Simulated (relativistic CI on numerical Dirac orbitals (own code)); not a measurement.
Charge states of nobelium

Calculated at this level of theory: Dirac-Coulomb-Breit CI, KLI orbitals optimised for each configuration, model QED (radiative potential, 1s self-energy scaled to tabulated hydrogen-like ionisation energies), valence Slater integrals scaled by 0.9 (own radial code, finite nucleus).

Each species is treated in one configuration, given outside its closed core. Radial values are for the open shell of highest l, unscaled and averaged over j; ζ includes the Breit term. Labels give the leading LS character, summed over repeated terms.

| Ion | Configuration | Its lowest level | LS weight (%) | F² (cm⁻¹) | F⁴ (cm⁻¹) | ζ (cm⁻¹) | Next level | E (cm⁻¹) |
| --- | --- | --- | --- | --- | --- | --- | --- | --- |
| No²⁶⁺ | 4f14.5d8 | 3F_4 | 86 | 161800 | 111900 | 64660 | J = 2 (mixed) | 17753 |
| No²⁷⁺ | 4f14.5d7 | 4F_9/2 | 57 | 162900 | 112700 | 65970 | J = 3/2 (mixed) | 25309 |
| No²⁸⁺ | 4f14.5d6 | J = 4 (mixed) | 41 | 164100 | 113600 | 67270 | J = 2 (mixed) | 15882 |
| No²⁹⁺ | 4f14.5d5 | J = 5/2 (mixed) | 26 | 165200 | 114400 | 68590 | J = 5/2 (mixed) | 140820 |
| No³⁰⁺ | 4f14.5d4 | 3P_0 | 61 | 166300 | 115200 | 69920 | 5D_1 | 153520 |
| No³¹⁺ | 4f14.5d3 | J = 3/2 (mixed) | 43 | 167400 | 116000 | 71250 | 4F_5/2 | 158170 |
| No³²⁺ | 4f14.5d2 | 3F_2 | 73 | 168500 | 116800 | 72600 | 3P_0 | 46971 |
| No³³⁺ | 4f14.5d | 2D_3/2 | 100 |  |  | 73950 | 2D_5/2 | 185250 |
| No³⁴⁺ | 4f14 | 1S_0 | 100 |  |  |  |  |  |
| No³⁵⁺ | 4d10.4f14.5s2.5p5 | 2P°_3/2 | 100 |  |  | 736700 | 2P°_1/2 | 1.1051e+06 |
| No³⁶⁺ | 4d10.4f14.5s2.5p4 | 3P_2 | 68 | 187500 |  | 747100 | 1S_0 | 52349 |
| No³⁷⁺ | 4d10.4f14.5s2.5p3 | J = 3/2 (mixed) | 49 | 188400 |  | 757600 | 4S°_3/2 | 1.097e+06 |
| No³⁸⁺ | 4d10.4f14.5s2.5p2 | 3P_0 | 68 | 189300 |  | 768200 | 3P_1 | 1.1184e+06 |
| No³⁹⁺ | 4d10.4f14.5s2.5p | 2P°_1/2 | 100 |  |  | 778800 | 2P°_3/2 | 1.1682e+06 |
| No⁴⁰⁺ | 4d10.4f14.5s2 | 1S_0 | 100 |  |  |  |  |  |
| No⁴¹⁺ | 4d10.4f14.5s | 2S_1/2 | 100 |  |  |  |  |  |
| No⁴²⁺ | 4d10.4f14 | 1S_0 | 100 |  |  |  |  |  |
| No⁴³⁺ | 4d10.4f13 | 2F°_7/2 | 100 |  |  | 50440 | 2F°_5/2 | 177040 |
| No⁴⁴⁺ | 4d10.4f12 | 3H_6 | 93 | 380900 | 248800 | 51480 | 3F_4 | 14484 |
| No⁴⁵⁺ | 4d10.4f11 | ? | ? | ? | ? | ? | ? | ? |
| No⁴⁶⁺ | 4d10.4f10 | 5I_8 | 52 | 388700 | 254200 | 53600 | J = 5 (mixed) | 54582 |
| No⁴⁷⁺ | 4d10.4f9 | J = 15/2 (mixed) | 39 | 392500 | 256900 | 54680 | J = 9/2 (mixed) | 35128 |
| No⁴⁸⁺ | 4d10.4f8 | J = 6 (mixed) | 30 | 396300 | 259600 | 55780 | J = 4 (mixed) | 13491 |
| No⁴⁹⁺ | 4d10.4f7 | J = 7/2 (mixed) | 21 | 400100 | 262200 | 56900 | J = 7/2 (mixed) | 138930 |

Task: Fill in the row of No⁴⁵⁺.

Result: Its lowest level 4I°_15/2; LS weight (%) 77; F² (cm⁻¹) 384800; F⁴ (cm⁻¹) 251500; ζ (cm⁻¹) 52530; Next level J = 9/2 (mixed); E (cm⁻¹) 39573.

Timing: 24 timed runs behind this needed 0.05 to 0.09 s of wall time each (median 0.07 s), on one thread (processor not recorded).
